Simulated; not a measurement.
Level of theory: PBE0-D3(BJ)/def2-SVP // PBE-D3(BJ)/def2-SVP. Gas-phase values, no solvent. One relaxed conformer stands for a flexible species; it need not be the lowest.

Reference species: cubic cage (HSiO1.5)7(methylSiO1.5) (neutral, multiplicity 1).

| Property | Value |
|---|---|
| HOMO | -8.84 eV |
| LUMO | 0.56 eV |
| HOMO–LUMO gap | 9.39 eV |

Changed species: cubic cage (HSiO1.5)7(allylSiO1.5) (Y = allyl; the reference has Y = methyl).

**Question.** Give the shifts of the HOMO, LUMO and HOMO–LUMO gap.

**Answer.** the HOMO rises by 1.59 eV, to -7.25 eV; the LUMO falls by 0.35 eV, to 0.21 eV; the HOMO–LUMO gap falls by 1.93 eV, to 7.46 eV.
